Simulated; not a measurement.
Reaction (ligand exchange at the Al–C bond): `[AlH2][c]1ccccc1` + `OC=S` → `[AlH2][O]C=S` + `c1ccccc1`

Computed with an electronic-structure code on PBE0-D4/def2-TZVP structures; ΔE is electronic, products minus reactants. CBS: MP2 limit from def2 TZ/QZ plus the TZ coupled-cluster correction, frozen cores. This one scheme is used for every species. Functionals use def2-TZVPP. B3LYP here is the variant with VWN-RPA as its local correlation; programs differ in this. Each species was taken in one conformer, which may not be the lowest.

(1) Is it downhill or uphill in electronic energy at CCSD(T)/CBS, and by how much? (An estimate is asked.)

(2) What do these levels give: LDA (SPW92), revPBE-D4, r2SCAN0-D4, ωB97M-V, B2PLYP, revPBE, B3LYP, r2SCAN0, CCSD/def2-SVP, HF/def2-TZVPP, SCS-MP2/def2-TZVPP, MP2/def2-QZVPP? (An estimate is asked.)

Largest T1 diagnostic among the species: 0.018.

## Answers

(1) Computed: Downhill: ΔE = -132.7 kJ/mol.

(2) The calculation gave: LDA (SPW92) -122.9, revPBE-D4 -118.5, r2SCAN0-D4 -133.4, ωB97M-V -132.0, B2PLYP -137.2, revPBE -123.0, B3LYP -138.5, r2SCAN0 -134.4, CCSD/def2-SVP -135.8, HF/def2-TZVPP -148.9, SCS-MP2/def2-TZVPP -134.7, MP2/def2-QZVPP -132.8 kJ/mol.

The D4 term adds +4.3 kJ/mol with B3LYP and +2.5 kJ/mol with PBE0; it sums over pairs of atoms, weighted by their polarisabilities, and B3LYP, whose exchange is more repulsive, gets the larger term. From PBE to PBE0 (25 % exact exchange), in def2-TZVPP and without D4, ΔE moves by −4.1 kJ/mol.

Wall-clock times of runs on species here (5 to 14 atoms): revPBE-D4/def2-TZVPP single point (4 runs), 0.8 to 2.3 s each; CCSD(T)/def2-SVP single point (4 runs), 0.8 to 7.5 s each; PBE0-D4/def2-TZVP relaxation (4 runs), 11 to 19 s each; CCSD(T)/def2-TZVPP single point (4 runs), 5 s to 8.8 min each. They ran on 2 to 4 threads of various AMD EPYC, Arm Neoverse and Intel Xeon processors. The hosts were shared with other jobs. The program was a development build.
